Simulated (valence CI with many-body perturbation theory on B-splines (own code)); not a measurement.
The numbers below are computed, except where a source is named.
## Hyperfine factors and g values of At34+

Method: configuration interaction combined with many-body perturbation theory (CI+MBPT): five valence electrons over a frozen Dirac-Fock core [Kr] 4d10, radial functions for each j: 7 s, 7 p, 7 d, 7 f, 4 g, 2 h, with the one-electron correlation potential Σ1 (screened to all orders), the two-electron term Σ2, the three-electron term Σ3, Breit, model QED; selected single and double excitations, second order for the rest, scaled by the run's own slope (own B-spline code, finite nucleus).

The last digits are not significant, and no measured levels were compared; by estimate large intervals hold to a few tenths of a per cent, small ones and those within an open d or f shell to about a per cent. Among the levels kept, up to 960 cm⁻¹ of a level comes from second order outside the variational space, and about a tenth of that is noise between levels of different J, which matters for small intervals. Only levels of the ground parity were solved; by the run's estimate the other parity begins above the list, which can be wrong where configurations are misplaced.

A/g_I is the dipole constant over the nuclear g factor μ/I (μ in nuclear magnetons, uniformly magnetised nucleus), B/Q the quadrupole constant per barn. Both hold the static response of the core; the bare values leave it out. Large factors of s and p1/2 electrons are usually good to 5 to 10 %; those of open d and f shells near neutrality can be off by tens of per cent, and small factors of p3/2, d and f electrons come from cancelling terms and can be off by a factor of two or in sign, in half-filled shells by more. B is blank for J = 1/2, where it vanishes, and for nearly pure S terms. Energies count from the lowest level.

Levels are named by their leading jj configuration (3d3/2^4 stands for four electrons in 3d with j = 3/2), which in mixed levels can hold well under half, so a name can repeat and another be missing. Letters in brackets count levels of one name in rising energy.

```
                       Level  E (cm⁻¹)       g  A/g_I (MHz)  A/g_I bare  B/Q (MHz/b)  B/Q bare
             (4f5/2^5) J=5/2       0.0   0.603         9300        8500        -7760     -7060
   (4f5/2^4 4f7/2) J=7/2 [a]     40721   0.913         6210        6100        -6530     -5950
       (4f5/2^4 4f7/2) J=5/2     52707   0.966         6530        6650        -4220     -3790
   (4f5/2^4 4f7/2) J=3/2 [a]     57197   0.886         7800        7800        -1920     -1700
       (4f5/2^4 4f7/2) J=1/2     63807  -0.343        20700       18000                       
   (4f5/2^4 4f7/2) J=9/2 [a]     66398   1.043         5300        5530        -5420     -4960
      (4f5/2^4 4f7/2) J=15/2     79409   1.019         5860        6090          906       655
  (4f5/2^4 4f7/2) J=11/2 [a]     80343   1.082         5220        5580        -3890     -3590
   (4f5/2^4 4f7/2) J=7/2 [b]     82620   1.219         3730        4380         -219      -237
      (4f5/2^4 4f7/2) J=13/2     87246   1.074         5410        5760        -2900     -2740
   (4f5/2^4 4f7/2) J=9/2 [b]    100470   1.231         3770        4470         3860      3420
 (4f5/2^3 4f7/2^2) J=5/2 [a]    110070   1.152         4430        4930        -2380     -2180
  (4f5/2^4 4f7/2) J=11/2 [b]    116030   1.200         4090        4720         5270      4680
 (4f5/2^3 4f7/2^2) J=9/2 [a]    119870   0.951         5690        5650        -3670     -3340
(4f5/2^3 4f7/2^2) J=15/2 [a]    120600   1.090         5010        5380        -2390     -2280
 (4f5/2^3 4f7/2^2) J=5/2 [b]    121760   1.165         4620        5190        -4970     -4480
 (4f5/2^3 4f7/2^2) J=3/2 [a]    122720   0.685         8730        8140         97.0      55.4
(4f5/2^3 4f7/2^2) J=11/2 [a]    125570   1.057         5080        5340         -924      -876
(4f5/2^3 4f7/2^2) J=13/2 [a]    125640   1.024         5400        5580        -2810     -2600
 (4f5/2^3 4f7/2^2) J=1/2 [a]    135020   0.355        16600       15900                       
   (4f5/2^4 4f7/2) J=3/2 [b]    137110   1.831        -3010       -1050         2240      1980
(4f5/2^3 4f7/2^2) J=17/2 [a]    137350   1.013         5590        5760         5610      4990
 (4f5/2^3 4f7/2^2) J=7/2 [a]    138100   1.000         5740        5890        -2520     -2330
 (4f5/2^3 4f7/2^2) J=7/2 [b]    146100   0.937         6040        6010          941       906
 (4f5/2^3 4f7/2^2) J=9/2 [b]    152980   1.031         5620        5860        -1070     -1010
(4f5/2^3 4f7/2^2) J=15/2 [b]    153050   1.000         5760        5900          441       387
 (4f5/2^3 4f7/2^2) J=9/2 [c]    153460   1.034         5060        5240         4440      3990
    (4f5/2^3 4f7/2^2) J=19/2    155360   1.046         5400        5660         7560      6740
(4f5/2^3 4f7/2^2) J=11/2 [b]    158640   1.087         5030        5390          966       845
    (4f5/2^3 4f7/2^2) J=21/2    160270   1.057         5410        5710         9890      8820
 (4f5/2^3 4f7/2^2) J=5/2 [c]    162010   0.914         6890        6880         1480      1330
(4f5/2^3 4f7/2^2) J=13/2 [b]    162200   0.965         6120        6180        -3110     -2770
(4f5/2^3 4f7/2^2) J=17/2 [b]    163340   1.010         5860        6050         -274      -248
 (4f5/2^3 4f7/2^2) J=5/2 [d]    166550   1.081         4950        5280         2380      2140
(4f5/2^3 4f7/2^2) J=13/2 [c]    167210   1.076         5310        5660         1810      1580
 (4f5/2^3 4f7/2^2) J=3/2 [b]    168750   1.268          499         944         4410      3970
 (4f5/2^3 4f7/2^2) J=7/2 [c]    168940   1.399         1830        2870         3130      2780
 (4f5/2^3 4f7/2^2) J=9/2 [d]    175350   1.087         4980        5330          900       805
(4f5/2^2 4f7/2^3) J=15/2 [a]    175480   1.103         4700        5070          718       573
(4f5/2^3 4f7/2^2) J=11/2 [c]    177950   1.042         5260        5480         6240      5570
```

The run behind this needed 6.6 min of wall time on one thread of Intel Xeon at 2.3 GHz. The host was shared, so the time is rough.
